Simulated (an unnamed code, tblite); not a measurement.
Removing and adding an electron: cis-Fe(H2O)2(hfac)2 (C₁₀H₆F₁₂FeO₆). The state is a quintet with charge 0. Geometry: PBE-D4/def2-SVP. The unnamed code, gas phase; energy differences of separate SCF runs; the oxidised species is a sextet (the quartet lies 1.11 eV higher at PBE0-D4/def2-TZVP); the reduced species is a quartet (the sextet lies 0.02 eV higher at PBE0-D4/def2-TZVP).

Cartesian coordinates in Å:
```
Fe 0.050 0.445 0.352
O 0.899 1.580 2.081
H 0.336 2.377 1.982
H 1.725 1.841 1.618
O -1.180 2.423 0.411
H -1.929 1.911 0.801
H -1.496 2.719 -0.463
O 0.676 -1.348 0.881
C 0.100 -2.212 1.615
C 0.898 -3.517 1.790
F 2.090 -3.258 2.367
F 1.129 -4.086 0.591
F 0.248 -4.416 2.562
C -1.158 -2.082 2.244
C -1.941 -0.928 2.103
C -3.306 -0.843 2.802
F -4.277 -0.597 1.896
F -3.307 0.176 3.690
F -3.625 -1.974 3.462
O -1.641 0.123 1.434
H -1.538 -2.911 2.849
O 1.634 1.482 -0.430
C 1.978 1.569 -1.658
C 3.296 2.330 -1.878
F 3.197 3.578 -1.367
F 3.623 2.439 -3.183
F 4.307 1.703 -1.242
C 1.281 1.061 -2.767
C 0.075 0.344 -2.617
C -0.650 -0.183 -3.869
F -1.871 0.389 -3.965
F -0.819 -1.516 -3.788
F 0.026 0.088 -5.007
O -0.516 0.073 -1.524
H 1.689 1.218 -3.771
```

The xTB rows come from tblite. Single mean-field runs in def2-TZVP are fitted with def2-universal-jkfit.

| level | −HOMO (eV) | vertical IE (eV) | −LUMO (eV) | vertical EA (eV) | HOMO–LUMO gap (eV) | IE − EA (eV) | remarks |
| --- | --- | --- | --- | --- | --- | --- | --- |
| PBE-D4/def2-TZVP | 5.03 | 7.62 | 4.09 | – | 0.94 | – | – |
| revPBE-D4/def2-TZVP | 4.91 | 7.56 | 3.91 | – | 1.00 | – | – |
| r2SCAN-D4/def2-TZVP | 5.15 | 7.66 | 3.86 | – | 1.29 | – | spin-contaminated (⟨S²⟩ 6.14) (quintet) |
| PBE0-D4/def2-TZVP | 6.49 | 7.96 | 3.03 | – | 3.46 | – | – |

Estimate the rows for GFN1-xTB, GFN2-xTB, B97M-V/def2-TZVP, BHLYP-D4/def2-TZVP.


| level | −HOMO (eV) | vertical IE (eV) | −LUMO (eV) | vertical EA (eV) | HOMO–LUMO gap (eV) | IE − EA (eV) |
| --- | --- | --- | --- | --- | --- | --- |
| GFN1-xTB | – | 15.14 | – | 9.65 | – | 5.50 |
| GFN2-xTB | – | 13.78 | – | 8.56 | – | 5.22 |
| B97M-V/def2-TZVP | 5.17 | 7.71 | 3.68 | – | 1.49 | – |
| BHLYP-D4/def2-TZVP | 8.31 | 8.15 | 2.04 | – | 6.27 | – |

Relaxing the oxidised species (PBE-D4/def2-SVP) changes its energy by -0.32 eV at PBE-D4/def2-TZVP, so the adiabatic ionisation energy to this nearest minimum is 7.30 eV. At PBE0-D4/def2-TZVP it is 7.44 eV.  Run but left out: PBE-D4/def2-TZVP, revPBE-D4/def2-TZVP, r2SCAN-D4/def2-TZVP, B97M-V/def2-TZVP, PBE0-D4/def2-TZVP, BHLYP-D4/def2-TZVP (charge -1 quartet: ⟨S²⟩ 4.58 to 4.85, where a pure state has 3.75).   HOMO and LUMO are the levels of the spin that leaves or enters (xTB has no such levels and no spin-polarisation term). Other spin states of the ions may lie lower, which would lower the ionisation energy or raise the affinity. Raw xTB energy differences between charge states are shifted by several eV; the methods need an empirical correction for them.

Wall times with 35 atoms in the input: PBE-D4/def2-TZVP single point in the unnamed code (3 runs), 12 to 16 s each on one NVIDIA H100 GPU, with 2 threads; revPBE-D4/def2-TZVP single point in the unnamed code (2 runs), 11 to 14 s each on one NVIDIA H100 GPU, with 2 threads; r2SCAN-D4/def2-TZVP single point in the unnamed code (2 runs), 13 to 15 s each on one NVIDIA H100 GPU, with 2 threads; BHLYP-D4/def2-TZVP single point in the unnamed code (2 runs), 12 to 24 s each on one NVIDIA H100 GPU, with 2 threads; PBE0-D4/def2-TZVP single point in the unnamed code (2 runs), 14 to 24 s each on one NVIDIA H100 GPU, with 2 threads; B97M-V/def2-TZVP single point in the unnamed code (2 runs), 18 to 23 s each on one NVIDIA H100 GPU, with 2 threads. They ran on 2 threads of AMD EPYC 7R13, plus one NVIDIA H100 GPU. The times give a sense of scale, and aren't a controlled comparison. The hosts and some GPUs were shared with other jobs. The unnamed code was a development build.
